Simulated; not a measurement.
Correlation energies from several functionals, in hartree. Species: Li [He] 2s1; Rg [Rn] 5f14 6d10 7s1. All-electron calculation, non-relativistic Kohn-Sham, exchange-only PBE, spin-polarised, spherical densities, point nucleus. Program: a radial shooting solver on a logarithmic mesh with Libxc functionals. Every spin shell is full or empty, so the densities are truly spherical. Functionals are evaluated on that one density, not self-consistently.

functional         Li       Rg
PW92         -0.15050  -12.083
VWN5         -0.15118  -12.129
PZ           -0.14987  -12.100
Wigner       -0.10418  -6.0190
Chachiyo     -0.14735  -11.964
PBE         -0.050588  -7.3451
PBEsol      -0.064016  -8.1586
AM05         -0.13138  -11.465
TPSS        -0.048895  -7.3385
revTPSS     -0.051941  -7.3891
SCAN        -0.045953  -7.3986

Of two timed runs behind this, the shorter needed 0.07 s of wall time and the longer 0.34 s, on one thread (processor not recorded).
